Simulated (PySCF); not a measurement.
# Es⁶⁹⁺: ionisation energy

Es⁶⁹⁺ [Ar] 3d10 4s2 (1S) → Es⁷⁰⁺ [Ar] 3d10 4s1 (2S), as a difference of total energies. Calculation: PySCF 2.14, in an uncontracted even-tempered set (17 s from 12 bohr⁻², ratio 2.5; 14 p from 16 bohr⁻², ratio 2.5; 7 d from 29 bohr⁻², ratio 2.5; 4 f from 71 bohr⁻², ratio 2.7; 4 g from 110 bohr⁻², ratio 2.7); scalar relativity by spin-free X2C-1e. Correlated levels: outer shells: [Ne] frozen; virtual orbitals above 40 to 60 times the deepest correlated orbital energy dropped. The calculations carry no spin-orbit coupling.

| method | ionisation energy (eV) |
| --- | --- |
| UHF | 5588.8 |
| LDA | 5600.5 |
| PBE | 5602.6 |
| PBE0 | 5599.4 |
| r2SCAN | 5593.3 |
| BP86 | 5601.4 |
| BLYP | 5602.1 |
| MP2 (outer shells) | 5591.7 |
| SCS-MP2 (outer shells) | 5591.6 |

Q: How much does correlation contribute at MP2 (outer shells)?

A: 5591.7 − (5588.8) = 2.9 eV, measured against UHF.

Breit and QED terms and the two-electron picture change are absent.

For comparison: 5600 ± 50 eV (theoretical estimate listed by NIST; NIST Atomic Spectra Database, ionization energies).
